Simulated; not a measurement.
Values are calculated unless marked as measured or tabulated.
Cu2+, configuration [Ne] 3s1 3p6 3d10 (not the ground configuration).

Code: a radial shooting solver on a logarithmic mesh with Libxc functionals. Model: Dirac Kohn-Sham, Wu-Cohen GGA, spin-unpolarised, spherical densities, finite nucleus; Fermi nuclear charge, rms radius 3.8823 fm.

Energy parts (eV):
total: -44879.857
kinetic: 45652.308
electron-nucleus: -107514.990
Hartree: 18785.613
exchange-correlation: -1802.789

Orbitals (lengths in bohr, moments of r in powers of bohr):
| orbital | occ. | eigenvalue (eV) | <1/r> | small-component weight |
|---|---|---|---|---|
| 1s1/2 | 2 | -8877.804 | 29.15 | 1.09e-02 |
| 2s1/2 | 2 | -1089.459 | 6.358 | 2.07e-03 |
| 2p1/2 | 2 | -958.5800 | 6.317 | 2.06e-03 |
| 2p3/2 | 4 | -938.0432 | 6.176 | 2.02e-03 |
| 3s1/2 | 1 | -141.3725 | 2.010 | 4.59e-04 |
| 3p1/2 | 2 | -100.6004 | 1.880 | 4.13e-04 |
| 3p3/2 | 4 | -97.9775 | 1.847 | 4.04e-04 |
| 3d3/2 | 4 | -30.8839 | 1.479 | 2.77e-04 |
| 3d5/2 | 6 | -30.5773 | 1.469 | 2.75e-04 |

The highest occupied level is 3d5/2 at -30.577 eV. Summed over all electrons, <r^2> = 15.72 bohr^2, which gives a Langevin (diamagnetic) susceptibility term of -12.4 x 10^-6 cm^3/mol. The electron density at the nucleus is 2.203e+04 e/bohr^3.

Cost: the run behind this took 0.07 s on one thread of AMD EPYC 7R43. The host was shared with other jobs, which can slow a run.
